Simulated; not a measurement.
# Strength of the C–C bond: C2H10GeSi → GeH3(CH2) + SiH3(CH2)

Species: C2H10GeSi `[SiH3]C[CH2][GeH3]`, singlet; GeH3(CH2), doublet; SiH3(CH2), doublet. 

Shapes, held fixed at every level: PBE0-D4/def2-TZVP. Flexible molecules stand in one conformer, not always the lowest. Programs: an electronic-structure code. Electronic energies: no zero-point or thermal term.

```
              level                    kind  ΔE (kJ/mol)  less CCSD(T)/def2-TZVPP
B3LYP-D4/def2-TZVPP           global hybrid       +357.6                    -13.9
 wB97M-V/def2-TZVPP  range-separated hybrid       +379.7                     +8.2
 wB97X-V/def2-TZVPP  range-separated hybrid       +378.4                     +6.9
  B2PLYP/def2-TZVPP           double hybrid       +358.5                    -13.0
     MP2/def2-TZVPP     perturbation theory       +397.2                    +25.7
    CCSD/def2-TZVPP   coupled cluster or CI       +357.7                    -13.8
 CCSD(T)/def2-TZVPP   coupled cluster or CI       +371.5                      0.0
```

The highest level, CCSD(T)/def2-TZVPP, gives ΔE = +371.5 kJ/mol; the levels span +357.6 to +397.2. The column of differences is taken from that level and isn't an error. No measured value is set beside it here. Open shells run unrestricted unless RO is named. Relativity is left out for Ge unless named. Correlated rows may include outer-core shells of Ge, which these sets cover unevenly.

Run times: 17 timed runs behind this (inputs of 7 to 14 atoms) took 2.6 to 77 s of wall time each (median 7 s), on 2 threads of AMD EPYC 7R13 (where recorded), plus one NVIDIA H100 GPU for 5 of the runs. Some hosts and some GPUs were shared with other jobs. The program was a development build.
